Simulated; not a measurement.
Results of a calculation; reference values are marked as such.
All-electron atom: Hs7+ in [Rn] 5f14 6d1.

Code: a radial shooting solver on a logarithmic mesh with Libxc functionals. Model: scalar-relativistic Kohn-Sham, BLYP, spin-polarised, spherical densities, finite nucleus; open shells are filled with parallel spins first (spin-orbit coupling, left out, can overturn this in heavy ions); Fermi nuclear charge, rms radius 5.97 fm (estimated from 0.836 A^(1/3) + 0.57 fm).

Energy parts (eV):
total: -1156925.60
kinetic: 1485961.16
electron-nucleus: -3033658.37
Hartree: 408047.24
exchange-correlation: -17275.64

Orbitals (lengths in bohr, moments of r in powers of bohr; r(max) is where P^2 peaks; r(90%) holds 90 % of the orbital's charge):
[
 {"orbital": "1s down", "occ.": "1", "eigenvalue (eV)": "-174227.3", "r(90%)": "0.0199", "r(max)": "0.005804"},
 {"orbital": "1s up", "occ.": "1", "eigenvalue (eV)": "-174227.3", "r(90%)": "0.0199", "r(max)": "0.005804"},
 {"orbital": "2s up", "occ.": "1", "eigenvalue (eV)": "-34909.86", "r(90%)": "0.0696", "r(max)": "0.03682"},
 {"orbital": "2s down", "occ.": "1", "eigenvalue (eV)": "-34909.82", "r(90%)": "0.0696", "r(max)": "0.03682"},
 {"orbital": "2p up", "occ.": "3", "eigenvalue (eV)": "-26920.92", "r(90%)": "0.0717", "r(max)": "0.03347"},
 {"orbital": "2p down", "occ.": "3", "eigenvalue (eV)": "-26920.88", "r(90%)": "0.0717", "r(max)": "0.03347"},
 {"orbital": "3s up", "occ.": "1", "eigenvalue (eV)": "-9319.816", "r(90%)": "0.169", "r(max)": "0.1060"},
 {"orbital": "3s down", "occ.": "1", "eigenvalue (eV)": "-9319.801", "r(90%)": "0.169", "r(max)": "0.1060"},
 {"orbital": "3p up", "occ.": "3", "eigenvalue (eV)": "-7175.765", "r(90%)": "0.185", "r(max)": "0.1133"},
 {"orbital": "3p down", "occ.": "3", "eigenvalue (eV)": "-7175.750", "r(90%)": "0.185", "r(max)": "0.1133"},
 {"orbital": "3d up", "occ.": "5", "eigenvalue (eV)": "-5769.224", "r(90%)": "0.175", "r(max)": "0.09359"},
 {"orbital": "3d down", "occ.": "5", "eigenvalue (eV)": "-5769.195", "r(90%)": "0.175", "r(max)": "0.09359"},
 {"orbital": "4s up", "occ.": "1", "eigenvalue (eV)": "-2664.556", "r(90%)": "0.350", "r(max)": "0.2348"},
 {"orbital": "4s down", "occ.": "1", "eigenvalue (eV)": "-2664.521", "r(90%)": "0.350", "r(max)": "0.2348"},
 {"orbital": "4p up", "occ.": "3", "eigenvalue (eV)": "-1969.566", "r(90%)": "0.392", "r(max)": "0.2598"},
 {"orbital": "4p down", "occ.": "3", "eigenvalue (eV)": "-1969.535", "r(90%)": "0.392", "r(max)": "0.2598"},
 {"orbital": "4d up", "occ.": "5", "eigenvalue (eV)": "-1433.807", "r(90%)": "0.413", "r(max)": "0.2623"},
 {"orbital": "4d down", "occ.": "5", "eigenvalue (eV)": "-1433.770", "r(90%)": "0.413", "r(max)": "0.2623"},
 {"orbital": "4f up", "occ.": "7", "eigenvalue (eV)": "-921.0563", "r(90%)": "0.408", "r(max)": "0.2219"},
 {"orbital": "4f down", "occ.": "7", "eigenvalue (eV)": "-921.0209", "r(90%)": "0.408", "r(max)": "0.2219"},
 {"orbital": "5s up", "occ.": "1", "eigenvalue (eV)": "-726.9463", "r(90%)": "0.685", "r(max)": "0.4705"},
 {"orbital": "5s down", "occ.": "1", "eigenvalue (eV)": "-726.8614", "r(90%)": "0.685", "r(max)": "0.4705"},
 {"orbital": "5p up", "occ.": "3", "eigenvalue (eV)": "-498.2421", "r(90%)": "0.793", "r(max)": "0.5345"},
 {"orbital": "5p down", "occ.": "3", "eigenvalue (eV)": "-498.1675", "r(90%)": "0.793", "r(max)": "0.5345"},
 {"orbital": "5d up", "occ.": "5", "eigenvalue (eV)": "-306.9176", "r(90%)": "0.919", "r(max)": "0.5901"},
 {"orbital": "5d down", "occ.": "5", "eigenvalue (eV)": "-306.8411", "r(90%)": "0.918", "r(max)": "0.5901"},
 {"orbital": "6s up", "occ.": "1", "eigenvalue (eV)": "-192.3780", "r(90%)": "1.43", "r(max)": "0.9503"},
 {"orbital": "6s down", "occ.": "1", "eigenvalue (eV)": "-191.9819", "r(90%)": "1.42", "r(max)": "0.9494"},
 {"orbital": "6p up", "occ.": "3", "eigenvalue (eV)": "-132.7717", "r(90%)": "1.76", "r(max)": "1.145"},
 {"orbital": "6p down", "occ.": "3", "eigenvalue (eV)": "-132.0578", "r(90%)": "1.75", "r(max)": "1.143"},
 {"orbital": "5f up", "occ.": "7", "eigenvalue (eV)": "-131.2035", "r(90%)": "1.20", "r(max)": "0.6685"},
 {"orbital": "5f down", "occ.": "7", "eigenvalue (eV)": "-131.0208", "r(90%)": "1.20", "r(max)": "0.6683"},
 {"orbital": "6d up", "occ.": "1", "eigenvalue (eV)": "-83.8257", "r(90%)": "2.29", "r(max)": "1.445"},
 {"orbital": "6d down", "occ.": "0", "eigenvalue (eV)": "-82.9226", "r(90%)": "2.30", "r(max)": "1.442"}
]

The highest occupied level is 6d up at -83.826 eV. The density falls to 0.001 e/bohr^3 at r = 2.83 bohr.

The calculation behind this needed 1 s of wall time on one thread (processor not recorded).
